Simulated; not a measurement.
All-electron atom: neutral bohrium in [Rn] 5f14 6d5 7s2. All-electron calculation, Dirac Kohn-Sham, PBE, spin-unpolarised, spherical densities, point nucleus; open shells are shared between the two j in proportion to 2j + 1; speed of light set to 685.18 atomic units (5 times the physical value, a model run). Program: a radial shooting solver on a logarithmic mesh with Libxc functionals.

Normalised radial functions P(r) = r R(r) (large component), r in bohr:

| r | 6d5/2 | 7s1/2 | 7p3/2 |
|---|---|---|---|
| 0.001785 | 0.0000 | 0.0210 | 0.0009 |
| 0.002932 | 0.0002 | 0.0299 | 0.0023 |
| 0.004853 | 0.0007 | 0.0387 | 0.0056 |
| 0.008033 | 0.0027 | 0.0405 | 0.0127 |
| 0.01319 | 0.0099 | 0.0231 | 0.0255 |
| 0.02184 | 0.0331 | -0.0223 | 0.0409 |
| 0.03586 | 0.0886 | -0.0649 | 0.0393 |
| 0.05936 | 0.1672 | -0.0201 | -0.0093 |
| 0.09747 | 0.1369 | 0.0873 | -0.0609 |
| 0.1613 | -0.1357 | -0.0115 | 0.0187 |
| 0.2671 | -0.1863 | -0.1067 | 0.0700 |
| 0.4386 | 0.2941 | 0.1612 | -0.1048 |
| 0.726 | 0.1231 | -0.0687 | 0.0173 |
| 1.192 | -0.6225 | -0.2408 | 0.1952 |
| 1.973 | -0.7239 | 0.3095 | -0.1031 |
| 3.241 | -0.3515 | 0.5929 | -0.4425 |
| 5.364 | -0.0791 | 0.3201 | -0.4259 |
| 8.88 | -0.0061 | 0.0577 | -0.1814 |
| 14.58 | -0.0001 | 0.0024 | -0.0287 |

6d5/2: eigenvalue -7.189 eV, 3 radial nodes at r = 0.130, 0.330, 0.788 bohr, <r> = 2.05 bohr, 90 % of the charge inside 3.16 bohr. 7s1/2: eigenvalue -4.516 eV, 6 radial nodes at r = 0.0176, 0.0648, 0.157, 0.330, 0.674, 1.54 bohr, <r> = 3.70 bohr, 90 % of the charge inside 5.48 bohr. 7p3/2 (empty): eigenvalue -1.455 eV, 5 radial nodes at r = 0.0554, 0.150, 0.331, 0.705, 1.74 bohr, <r> = 5.11 bohr, 90 % of the charge inside 7.83 bohr.

The calculation behind this took 0.13 s of wall time on one thread (processor not recorded).
